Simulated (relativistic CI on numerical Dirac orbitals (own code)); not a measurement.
Computed by Dirac-Coulomb-Breit CI, orbitals from a KLI potential per configuration, model QED (radiative potential, 1s self-energy scaled to tabulated hydrogen-like ionisation energies), unscaled Slater integrals (own radial code, finite nucleus).

The strongest absorption lines from the ground level of an ion, among the configurations computed and to levels below about 42300 eV (vacuum wavelength in Å, gf): 0.3695 (0.21), 0.4591 (0.11), 0.4592 (0.13), 0.4643 (0.88), 0.4976 (0.11), 0.4996 (0.38), 1.5952 (0.35), 1.5959 (0.67).

Which ion is it?
A. Lr100+
B. Lr98+
C. Lr96+
D. Rg106+

B. Lr98+ has 5 electrons and the ground level 2s²2p ²P°1/2; the strongest line goes to 2s²3d ²D3/2. The pattern of lines fixes the number of electrons, and along that sequence the line energies rise steadily with the charge (about as its square where n changes within one kind of shell, about linearly where n is kept but much faster in heavy ions where fine structure, which grows about as Z⁴, sets the gap, and irregularly where shells cross), which fixes Z. Configurations outside the model, such as inner-shell arrays, can give stronger lines. At this charge energies of transitions that change n are usually good to better than 1 %, and those within a shell (Δn = 0) to a few per cent.

LS names give the leading component of a level, which can be under half, so a name can repeat, a term be missing and a line seem to break the LS rules.

Time and hardware: the calculation behind this needed 0.44 s of wall time on one thread (processor not recorded).
